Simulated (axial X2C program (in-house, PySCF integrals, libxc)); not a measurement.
# Spin–orbit effects down a group: molecules with Cl (ions), PBE0

Computed with an in-house relativistic program for diatomic molecules, spin-free (one-electron X2C) or two-component (2c: spin–orbit coupling with atomic mean-field Coulomb and Gaunt terms, which also bring small scalar terms), in Dyall basis sets with cores contracted in-house; open shells are unrestricted.

Basis sets: At dyall-cv3z, Br dyall-cv3z, Cl dyall-av3z, F dyall-av3z, I dyall-cv3z.

| molecule | spin-free state | Re (Å) | ωe (cm⁻¹) | De (eV) | 2c state | Re 2c (Å) | ωe 2c (cm⁻¹) | De 2c (eV) |
| --- | --- | --- | --- | --- | --- | --- | --- | --- |
| ClF⁺ | M_S = 1/2, Λ = 1 | 1.535 | 974.5 | 2.97 | Ω = 3/2 | 1.535 | 974.1 | 3.00 |
| BrCl⁺ | M_S = 1/2, Λ = 1 | 2.046 | 527.1 | 3.32 | Ω = 3/2 | 2.048 | 524.7 | 3.32 |
| ICl⁺ | M_S = 1/2, Λ = 1 | 2.232 | 457.3 | 2.78 | Ω = 3/2 | 2.241 | 447.7 | 2.69 |
| AtCl⁺ | M_S = 1/2, Λ = 1 | 2.326 | 418.3 | 2.50 | Ω = 3/2 | 2.374 | 380.5 | n/a |

Work out the shifts from the spin-free to the two-component result.



| molecule | 2c state | ΔRe (Å) | Δωe (cm⁻¹) | ΔDe (eV) |
| --- | --- | --- | --- | --- |
| ClF⁺ | Ω = 3/2 | 0.000 | -0.4 | 0.03 |
| BrCl⁺ | Ω = 3/2 | 0.002 | -2.4 | 0.00 |
| ICl⁺ | Ω = 3/2 | 0.009 | -9.6 | -0.09 |
| AtCl⁺ | Ω = 3/2 | 0.048 | -37.8 | n/a |

Shifts of one unit in the last digit are rounding.

Fragments in 2c: Cl+ + F, Br+ + Cl, I+ + Cl, At+ + Cl. Each entry is the lowest single determinant of a limited PBE0 search at one distance. De goes to single-determinant-based atoms at the same level (for ions the charge split of lowest energy) and is withheld (n/a) where an atom does not fit its ground term or J level. Main or longest-lived isotopes. Some light 2c atoms are not at their ground J level, so De misses part of their lowering (0.04 eV or less). The functionals have no current term, which raises determinants with orbital currents.

Time and hardware: 8 timed runs behind this (inputs of 2 atoms) needed 1.8 to 21 s of wall time each (median 5.4 s), on one thread of Arm Neoverse V1 or Arm Neoverse V2. The hosts were shared with other jobs, which can slow a run.
